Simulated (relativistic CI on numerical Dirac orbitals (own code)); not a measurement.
Ac: q coefficients and field-shift factors

Method of calculation: Dirac-Coulomb-Breit CI, separate exchange-only KLI orbitals for each configuration, valence Slater integrals scaled by 0.85, P86 correlation energy added to each configuration, derivatives by finite differences, QED left out (own radial code, finite nucleus).

CI space (outside the closed core [Rn]): 6d 7s2, 6d2 7s, 6d 7s 7p, 6d2 7p, 7s2 7p, 6d3, 6d 7s 7d, 6d 7p2, 7p3. Double excitations out of closed p, d and f shells are left out; levels of such configurations are missing from the list, as are those of other unlisted configurations, and high levels can miss mixing partners.

With x = (α/α₀)² − 1 an excitation energy changes as ω = ω₀ + qx; K = 2q/ω₀ is the relative enhancement. Terms are leading LS components, so labels can repeat. The field-shift factor is F = δν/δ⟨r²⟩ for the transition from the lowest level.

Lowest level 6d 7s2 2D_3/2.

```csv
Level,ω₀ (cm⁻¹),q (cm⁻¹),K,F (GHz/fm²)
6d 7s2 2D_5/2,1467.4,161.7,0.22,2.62
7s2 7p 2P°_1/2,4575.8,-15570,-6.81,14.8
7s2 7p 2P°_3/2,9087.4,-9142,-2.01,11.4
6d2 7s 4F_3/2,9092.8,16830,3.7,-42
6d2 7s 4F_5/2,9459.5,16750,3.54,-41.3
6d2 7s 4F_7/2,9999.4,16660,3.33,-40.2
6d2 7s 4F_9/2,10719.9,16600,3.1,-38.7
6d 7s 7p 4F°_3/2,11524.2,2730,0.474,-32.7
6d 7s 7p 4F°_5/2,12805.4,4280,0.669,-33.7
6d2 7s 4P_1/2,14113.4,16160,2.29,-40
6d2 7s 4P_3/2,14305.5,16020,2.24,-39.4
6d2 7s 4P_5/2,14532.5,16010,2.2,-39.4
6d 7s 7p 4F°_7/2,15031.3,6121,0.814,-32.2
```

For a near-neutral ion this model can misplace configurations by up to about 10,000 cm⁻¹ (more where the count of f electrons changes) and terms by 10 to 25 % of their spread. Rates follow the energies as ν³ (E1, M1) or ν⁵ (E2), so they and the lifetimes can be off by large factors. The fine structure of a lone outer electron comes out too small, for d and f at times inverted, and misplaced configurations move strength between like terms.
